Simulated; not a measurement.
A set of 12 reactions (ligand exchange), with CCSD(T)/CBS values in kJ/mol:

| reaction | ΔE |
| --- | --- |
| `CO[SiH2][Si](O)(O)F` + `CCO` → `CCO[SiH2]OC` + `O[SiH](O)F` | -133.6 |
| `CB(C)[SiH2]F` + `CN[SiH3]` → `CN([SiH3])[SiH2]F` + `CBC` | -103.2 |
| `CB[Si]1(N)C=N1` + H–F → `CBF` + `N[SiH]1C=N1` | -155.1 |
| `C[SiH2]BBr` + H–F → `C[SiH2]F` + `BBr` | -149.7 |
| `BC[SiH2]S[SiH3]` + `[OH][Al]([F])[SH]` → `[F][Al]([SH])[O][SiH3]` + `BC[SiH2]S` | -46.2 |
| `C=C[Si](N)(O)Cl` + NH₃ → `N[Si](N)(O)Cl` + `C=C` | -68.0 |
| `C[CH]([AlH2])[AlH][SiH3]` + `C=CCO` → `C=CC[O][AlH2]` + `C[CH2][AlH][SiH3]` | -123.9 |
| `C[SiH2]C[S][AlH2]` + `[NH2][AlH2]` → `C[SiH2][NH][AlH2]` + `C[S][AlH2]` | -87.3 |
| `C[SiH2]CSS` + `[SH][SbH2]` → `C[SiH2][S][SbH2]` + `CSS` | -71.0 |
| `[AlH2][SiH2]O[SiH3]` + H₂S → `[SiH3]O[SiH2]S` + `[AlH3]` | -77.1 |
| `CB[SiH2]Cl` + H–F → `CBF` + `[SiH3]Cl` | -166.9 |
| `C=[CH][Al]([F])[F]` + HI → `[F][Al]([F])[I]` + `C=C` | -132.0 |

Program: an electronic-structure code. Geometries: PBE0-D4/def2-TZVP. ΔE: electronic, gas phase. CBS: MP2 limit from def2 TZ/QZ plus the TZ coupled-cluster correction, frozen cores. This one scheme is used for every species. Functionals use def2-TZVPP. B3LYP here is the variant with VWN-RPA as its local correlation; programs differ in this. Elements past krypton have def2 core potentials. For Br, I, Sb outer-core shells are correlated without core-valence functions, which leaves a few kJ/mol of doubt a bond. Scalar relativity is left out up to krypton. One conformer a species, not always the lowest.

Problem. Give the mean, mean absolute and largest difference (level minus CCSD(T)/CBS, kJ/mol) for: r2SCAN-D4, ωB97X-V, ωB97M-V, B2PLYP, r2SCAN, B3LYP, HF/def2-TZVPP, CCSD/def2-TZVPP, CCSD(T)/def2-TZVPP, HF/def2-QZVPP, MP2/def2-QZVPP, SCS-MP2/def2-QZVPP, HF/CBS(def2), MP2/CBS(def2). (Best estimate.)

Solution. Computed: 
```json
{"level": "r2SCAN-D4", "mean": "1.1", "mean absolute": "2.8", "largest": "7.3"}
{"level": "ωB97X-V", "mean": "-0.8", "mean absolute": "4.2", "largest": "-10.8"}
{"level": "ωB97M-V", "mean": "-2.2", "mean absolute": "4.6", "largest": "-12.1"}
{"level": "B2PLYP", "mean": "-5.8", "mean absolute": "6.9", "largest": "-14.8"}
{"level": "r2SCAN", "mean": "0.2", "mean absolute": "3.0", "largest": "-8.4"}
{"level": "B3LYP", "mean": "-5.1", "mean absolute": "9.8", "largest": "-18.1"}
{"level": "HF/def2-TZVPP", "mean": "-21.0", "mean absolute": "21.0", "largest": "-43.1"}
{"level": "CCSD/def2-TZVPP", "mean": "-3.0", "mean absolute": "5.1", "largest": "-11.1"}
{"level": "CCSD(T)/def2-TZVPP", "mean": "-0.2", "mean absolute": "2.6", "largest": "7.3"}
{"level": "HF/def2-QZVPP", "mean": "-22.0", "mean absolute": "22.0", "largest": "-44.0"}
{"level": "MP2/def2-QZVPP", "mean": "-4.0", "mean absolute": "5.1", "largest": "-10.7"}
{"level": "SCS-MP2/def2-QZVPP", "mean": "-6.9", "mean absolute": "6.9", "largest": "-13.0"}
{"level": "HF/CBS(def2)", "mean": "-22.1", "mean absolute": "22.1", "largest": "-44.1"}
{"level": "MP2/CBS(def2)", "mean": "-3.6", "mean absolute": "5.1", "largest": "-11.9"}
```

The largest T1 diagnostic in the set is 0.018, for `CB[Si]1(N)C=N1` (customary mark 0.02).

CCSD(T)/CBS is a level of theory with its own doubt, and the functionals carry their triple-zeta basis error, so these figures describe this set and don't rank the functionals.

Wall times of runs on species here (2 to 16 atoms): PBE0-D4/def2-TZVPP single point (44 runs), 0.15 to 7.5 s each on 2 to 4 threads, plus one NVIDIA H100 GPU for 3 of the runs; B97M-V/def2-TZVPP single point (30 runs), 0.45 to 16 s each on 2 to 4 threads, plus one NVIDIA H100 GPU for one of the runs; CCSD(T)/def2-QZVPP single point (11 runs), 0.75 to 77 s each on 2 threads, plus one NVIDIA H100 GPU for 3 of the runs; wB97M-V/def2-TZVPP single point (44 runs), 0.55 to 25 s each on 2 to 4 threads, plus one NVIDIA H100 GPU for 3 of the runs; PBE0-D4/def2-TZVP relaxation (44 runs), 0.6 s to 2.7 min each on 2 to 4 threads, plus one NVIDIA H100 GPU for 3 of the runs; PBE0-D4/def2-TZVP vibrational analysis (30 runs), 1.2 s to 3.4 min each on 2 to 4 threads, plus one NVIDIA H100 GPU for one of the runs. They ran on various AMD EPYC, Arm Neoverse and Intel Xeon processors (where recorded). Some hosts and some GPUs were shared with other jobs. The program was a development build.
